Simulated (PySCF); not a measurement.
A GIAO shielding run with PySCF 2.14.0 with density-fitted response routines (density fitting, non-relativistic, gas phase) on `InChI=1S/C7H10O2/c1-3-5-6(4-2)7(8)9/h1,6H,4-5H2,2H3,(H,8,9)/p-1/t6-/m0/s1`:

```
$ OMP_NUM_THREADS=1 python probes_run.py task.json out

{"job": {"kind": "nmr", "xc": "PBE0", "basis": "pcSseg-1"}, "charge": -1, "multiplicity": 1}
C      2.712714     1.313639    -0.001088
C      2.000834     0.348347    -0.007640
C      1.132615    -0.801693    -0.028143
C     -0.271876    -0.501096    -0.556875
C     -1.226780     0.030606     0.502655
C     -0.960554     1.479627     0.900049
C     -0.884149    -1.825389    -1.244986
O     -0.056795    -2.673587    -1.599090
O     -2.112514    -1.826841    -1.371944
H      3.325702     2.166131    -0.000518
H      1.066800    -1.227773     0.979108
H      1.553468    -1.570744    -0.689967
H     -0.201589     0.230339    -1.373230
H     -2.238599    -0.063744     0.098405
H     -1.169435    -0.606205     1.391831
H      0.040521     1.587728     1.314831
H     -1.683548     1.816372     1.644877
H     -1.035575     2.130600     0.030070
```

Hardware: 1 thread of an Arm Neoverse V2, shared host. The job also computes population analyses, field gradients.

**Question.** How large is the calculation?

**Answer.** 68 electrons, 198 basis functions and 1021 auxiliary functions.

**Question.** How long does it take, and how much memory does it need?

**Answer.** 28 s of wall time, with 15 SCF cycles and 5 response iterations; peak memory 0.99 GiB. Times on a shared host scatter by some tens of per cent.
